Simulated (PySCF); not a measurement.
## [Ce(OCH3)3(H2O)]+ at several levels of theory

Computed with PySCF 2.14.0 (density fitting, no spin-orbit coupling) at the geometry relaxed with PBE0:

```xyz
19
[Ce(OCH3)3(H2O)]+ (singlet)
Ce   -0.1823    0.1823   -0.1941
O     0.9847    1.3666    0.9605
C     1.8890    1.9609    1.8575
H     2.6201    2.5746    1.3086
H     1.3489    2.6033    2.5701
H     2.4328    1.1877    2.4229
O    -1.3666   -0.9847    0.9605
C    -1.9609   -1.8890    1.8575
H    -2.5746   -2.6201    1.3086
H    -1.1877   -2.4328    2.4229
H    -2.6033   -1.3489    2.5701
O     1.0020   -1.0020   -1.3264
C     1.8987   -1.8987   -1.9313
H     1.8229   -1.8229   -3.0273
H     2.9331   -1.6662   -1.6330
H     1.6662   -2.9331   -1.6330
O    -1.6422    1.6422   -1.5833
H    -1.4421    2.5350   -1.9035
H    -2.5350    1.4421   -1.9035
```

```
level                                                          basis    state  HOMO (eV)  gap (eV)  charge on Ce1 (e)  population of f-type functions on Ce1 (polarisation alone where 4f lies in the core)  dipole about the centre of mass (D)  largest force component (eV/Å)
 PBE0  Ce lcecp-2-SVP with ECP46, O def2-SVP, C def2-SVP, H def2-SVP  singlet          –         –               1.64                                                                                  0.19                                 5.03                            0.01
B3LYP                                                       the same  singlet          –         –               1.55                                                                                  0.18                                 5.03                            0.21
   HF                                                       the same  singlet          –         –               2.20                                                                                  0.18                                 5.84                            0.77
```

In the lcecp rows the 4f levels are missing from HOMO and gap, and the state counts the valence alone.

Charges are Mulliken's, which hang on the basis. The relaxation used the grid (50, 194), these runs (75, 302) or, all-electron (x2c bases, spin-free X2C Hamiltonian), (99, 590).

What does PBE0 with Ce lcecp-2-TZVP with ECP46, O def2-TZVP, C def2-TZVP, H def2-TZVP give here?

state singlet, charge on Ce1 (e) 1.81, population of f-type functions on Ce1 (polarisation alone where 4f lies in the core) 0.22, dipole about the centre of mass (D) 5.15, largest force component (eV/Å) 0.29. Time: 77 s on 4 threads of Arm Neoverse N1, on a shared host, from free ions and atoms.

A frequency check found unstable modes (4, the lowest at -38 cm⁻¹), so the relaxed geometry is a saddle point, or these are noise.
